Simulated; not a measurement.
Program: an electronic-structure code. Geometries: PBE0-D4/def2-TZVP. ΔE: electronic, gas phase. CCSD(T)/CBS is the MP2 limit (def2-TZVPP, def2-QZVPP) plus CCSD(T) − MP2 in def2-TZVPP, frozen cores. This one scheme is used for every species. Functionals use def2-TZVPP. HSE06 is defined as in plane-wave codes. For Ga outer-core shells are correlated without core-valence functions, which leaves a few kJ/mol of doubt a bond. Scalar relativity is left out up to krypton. One conformer a species, not always the lowest.

Consider the substitution at a C–Ga bond: `C[CH](C)[Ga]([CH3])[Cl]` + `BO` → `BOC(C)C` + `[CH3][GaH][Cl]`.

Problem. Is it downhill or uphill in electronic energy at CCSD(T)/CBS, and by how much? (Best estimate.)

Solution. Computed: Uphill: ΔE = +48.2 kJ/mol.

Problem. What do these levels give: PBE-D4, BHLYP-D4, PBE, BLYP, HSE06, LC-ωPBE? (Best estimate.)

Solution. Computed: PBE-D4 41.9, BHLYP-D4 35.9, PBE 37.2, BLYP 30.7, HSE06 37.2, LC-ωPBE 35.4 kJ/mol.

Largest T1 diagnostic among the species: 0.014.

The D4 term adds +7.6 kJ/mol with B3LYP and +4.5 kJ/mol with PBE0; it sums over pairs of atoms, weighted by their polarisabilities, and B3LYP, whose exchange is more repulsive, gets the larger term. At CCSD(T), def2-SVP lies −18.1 kJ/mol from the extrapolated value and def2-TZVPP −4.7 kJ/mol. Leaving LDA and LC-ωPBE aside and taking each functional with its dispersion term where it has one, the values, not all of them listed here, spread over 17.9 kJ/mol, from B97M-V to revPBE-D4. LDA lies −6.6 kJ/mol from PBE without D4.

B3LYP here is the variant with VWN-RPA as its local correlation; programs differ in this.

Wall-clock times of runs on species here (5 to 16 atoms): revPBE-D4/def2-TZVPP single point (4 runs), 0.55 to 2.5 s each on 2 to 4 threads, plus one NVIDIA H100 GPU for one of the runs; PBE0-D4/def2-TZVP vibrational analysis (4 runs), 13 s to 2.8 min each on 2 to 4 threads, plus one NVIDIA H100 GPU for one of the runs. The processor wasn't recorded. Some GPUs were shared with other jobs. The program was a development build.
